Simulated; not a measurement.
Reactions of AlBFH₃O (`O[BH][AlH][F]`).

Gas-phase electronic energies from the program, PBE0-D4/def2-TZVP geometries. CCSD(T)/CBS adds triple-zeta CCSD(T) − MP2 to the extrapolated MP2 energy (def2 sets, frozen cores). This one scheme is used for every species, atoms too. Functionals use def2-TZVPP. B3LYP here is the variant with VWN-RPA as its local correlation; programs differ in this. No spin–orbit coupling; open shells (•) take unrestricted orbitals. Spin–orbit coupling would lower the free atoms: a little for Al, B, F, O. One conformer a species, not always the lowest. Close contacts that the SMILES don't draw, and that count in the energies: Al···F 1.96 Å in `FC[S][AlH][F]`.

```csv
reaction,CCSD/CBS(def2) (kJ/mol),B3LYP-D4 (kJ/mol)
`O[BH][AlH][F]` + `[SiH3]S` → `[F][AlH][S][SiH3]` + `BO`,-161,-157
`O[BH][AlH][F]` + ethanol → `CCOBO` + `[F][AlH2]`,-180,-183
`O[BH][AlH][F]` → Al• + B• + F• + 3 H• + O•,2476,2498
`O[BH][AlH][F]` + CH₃NH₂ → `NCBO` + `[F][AlH2]`,-53,-53
`O[BH][AlH][F]` + H–F → `F[BH][AlH][F]` + H₂O,4,3
`O[BH][AlH][F]` + `CNC(C)C` → `CC(C)[NH][AlH][F]` + `CBO`,-221,-220
`O[BH][AlH][F]` + CH₄ → `[CH3][AlH][BH]O` + H–F,206,212
`O[BH][AlH][F]` + PH₃ → `[F][AlH][PH2]` + `BO`,-86,-84
`O[BH][AlH][F]` + `FCS` → `FC[S][AlH][F]` + `BO`,-166,-158
```

**Question.** Give the CCSD(T)/CBS values in the same order. (Best estimate.)

**Answer.** The calculation gave: -162, -180, 2511, -54, 5, -221, 203, -87, -169 kJ/mol.

Largest T1 diagnostic: 0.018, for Al•.

Wall times of runs on species here (2 to 16 atoms): PBE0-D4/def2-TZVPP single point (21 runs), 0.15 to 22 s each on 2 to 4 threads, plus one NVIDIA H100 GPU for one of the runs; PBE0-D4/def2-TZVP vibrational analysis (18 runs), 0.8 s to 3.5 min each on 2 to 4 threads. They ran on various AMD EPYC, Arm Neoverse and Intel Xeon processors (where recorded). Some hosts and some GPUs were shared, so the times are rough. The program was a development build.
